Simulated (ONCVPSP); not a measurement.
## Pseudopotential generation for thorium (Th): ONCV, PBE, scalar-relativistic.

thorium, optimised norm-conserving Vanderbilt (ONCV), made with ONCVPSP 4.0.1 (PBE, scalar-relativistic). Core [Xe] 4f14 5d10, reference 6s2 6p6 6d2 (charge +2). Waves: 6s: rc 2.55 bohr, ncon 4, nbas 9, qcut 4.1 1/bohr, 2 projectors, debl 1.9 Ha; 6p: rc 3.25 bohr, ncon 3, nbas 8, qcut 5.1 1/bohr, 2 projectors, debl 3.2 Ha; 6d: rc 2.60 bohr, ncon 5, nbas 9, qcut 4 1/bohr, 2 projectors, debl 1.2 Ha; f scattering state at 0.4 Ha: rc 3.30 bohr, ncon 3, nbas 7, qcut 3.1 1/bohr, 2 projectors, debl 2.2 Ha. Local part: polynomial inside 2.00 bohr (lpopt 5, dvloc0 0 Ha). Core correction: Teter function, fcfact 1.75, rcfact 1.75.

In the s channel the program set the typed energies aside and used -2.161, 0.050 Ha. In the p channel the program set the typed energies aside and used -1.329, 0.050 Ha. In the f channel the program set the typed energies aside and used -0.611, 1.589 Ha.

All-electron outer shells of the reference configuration (PBE, scalar-relativistic, ld1.x):

| shell | level (eV) | outermost node (bohr) | outermost maximum (bohr) |
| --- | --- | --- | --- |
| 6p | -36.16 | 0.92 | 1.67 |
| 6d | -14.90 | 1.12 | 2.31 |

Task: Estimate the cutoffs (Ha) at which the residual kinetic energy of the hardest occupied pseudo-wave falls to 1 and 0.1 mHa per electron.

Result: 6.4 Ha and 9.8 Ha. The cutoffs count occupied waves only; projector 2 of the f channel, the hardest unoccupied one, needs 68 Ha at the loose tolerance.

Task: Does the potential have ghost states?

Result: Ghosts flagged at negative energy: f at -704.8 eV; GHOST(+) flagged for s at 48.1 eV, f at 51.3 eV, f at 453.0 eV. A true bound ghost makes a file unfit for plane-wave use.

Task: Tests: 6s2 6p6 6d2 7s2; 6s2 6p6 6d2 7s1; 6s2 6p6 6d1; 5f1 6s2 6p6 6d1 7s1. Which has the largest error in its energy relative to the reference configuration, and how large is it?

Result: 5f1 6s2 6p6 6d1 7s1, with +819 meV (all-electron minus pseudo) on -12.44 eV.

Cost: the ONCVPSP run behind this took 7.5 s (wall time) on one thread (processor not recorded).
